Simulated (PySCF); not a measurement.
One molecule, a ladder of functionals, a line

Molecule: `[SiH3][Si@H]1C[SiH2][Se]1`, CH₈SeSi₃.

Structure with atom numbers: `[SiH3:1][Si@H:2]1[CH2:3][SiH2:4][Se:5]1`; H(Xn) means a hydrogen on atom n. Ha(C3), Ha(Si4) are cis to Si1 on the ring; Hb(C3), Hb(Si4) are trans to Si1 on the ring.

GIAO shieldings (ppm, equivalent atoms averaged) in PySCF 2.14.0 with density-fitted response routines on the PBE0-D3(BJ)/def2-SVP geometry, basis pcSseg-1, gas phase, non-relativistic:

```csv
functional,exact exchange (%),σ(Si2),σ(Si4),σ(Si1),σ(Se5)
BLYP,0,318.8,333.9,423.6,2183.0
BP86,0,331.9,343.6,433.6,2230.8
PBE,0,334.7,346.1,436.1,2241.1
B3LYP,20,335.7,348.9,434.1,2246.6
PBE0,25,354.8,364.3,448.4,2314.1
mPW1PW91,25,352.8,362.3,445.3,2307.5
HF,100,401.3,410.1,477.6,2464.6
```

Task: Fit each shielding as a line in the percentage of exact exchange.

Result: σ(Si2) = 329.3 + 0.73 x (rms 6.5 ppm); σ(Si4) = 341.6 + 0.69 x (rms 4.9 ppm); σ(Si1) = 431.3 + 0.47 x (rms 4.9 ppm); σ(Se5) = 2223.7 + 2.48 x (rms 24.1 ppm). The functionals also differ in their semilocal parts, which the line can't hold; Hartree–Fock has no correlation at all.

Task: What does the line predict for BHandHLYP (50 %), and what does the run give?

Result: σ(Si2): 365.8 predicted, 359.6 computed; σ(Si4): 376.1 predicted, 371.0 computed; σ(Si1): 454.8 predicted, 449.6 computed; σ(Se5): 2347.7 predicted, 2329.1 computed ppm.

Timing: 8 timed runs behind this (inputs of 13 atoms) needed 12 to 24 s of wall time each (median 19 s), on one thread of Arm Neoverse V2. Of these: HF/pcSseg-1 NMR shielding, 12 s; BHandHLYP/pcSseg-1 NMR shielding, 19 s; PBE0/pcSseg-1 NMR shielding, 19 s; mPW1PW91/pcSseg-1 NMR shielding, 19 s; BLYP/pcSseg-1 NMR shielding, 24 s; PBE/pcSseg-1 NMR shielding, 24 s. This isn't a like-for-like benchmark. The hosts were shared, so the times are rough.
